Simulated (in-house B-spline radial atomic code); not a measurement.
Ionisation energies with and without relativity, with size and susceptibility from the Dirac run. Dirac energy differences include first-order Breit, QED and recoil terms. NIST's values go from ground level to ground level; the uncertainty of those that are theory runs from under 0.1 % in few-electron ions to several per cent in heavy many-electron ones. Computed with an all-electron radial atomic-structure program (B-spline basis): non-relativistic Hartree-Fock and Dirac-Hartree-Fock, averages of the configuration (point nuclei without relativity, finite nuclei with it).

For ions that NIST doesn't list, the configuration is carried over from the isoelectronic series.

```csv
ion,configuration,configuration after,ionisation non-relativistic (eV),ionisation Dirac Breit and QED (eV),tabulated value (eV),radius at density 0.001 (bohr),diamagnetic susceptibility (10⁻⁶ cm³/mol)
Br5+,[Ar] 3d10 4s2,[Ar] 3d10 4s1,84.06,85.28,87.39,2.779,-9.7259
Sr5+,[Ar] 3d10 4s2 4p3,[Ar] 3d10 4s2 4p2,?,?,?,?,?
Ac5+,[Xe] 4f14 5d10 6s2 6p4,[Xe] 4f14 5d10 6s2 6p3,?,?,?,?,?
Hs5+,[Rn] 5f14 6d3,[Rn] 5f14 6d2,64.39,61.71,64,3.228,-34.287
Mc5+,[Rn] 5f14 6d9 7s1,[Rn] 5f14 6d7 7s2,-,-,-,3.206,-37.906
```

Problem. Fill in the row of Sr5+.

Solution. ionisation non-relativistic (eV): 86.22; ionisation Dirac Breit and QED (eV): 86.53; tabulated value (eV): 88; radius at density 0.001 (bohr): 2.852; diamagnetic susceptibility (10⁻⁶ cm³/mol): -12.584.

Problem. Fill in the row of Ac5+.

Solution. ionisation non-relativistic (eV): 67.57; ionisation Dirac Breit and QED (eV): 69.65; tabulated value (eV): 67; radius at density 0.001 (bohr): 3.4; diamagnetic susceptibility (10⁻⁶ cm³/mol): -33.121.

Time and hardware: 19 timed runs behind this took 0.04 to 2.2 s of wall time each (median 0.62 s), on one thread (processor not recorded).
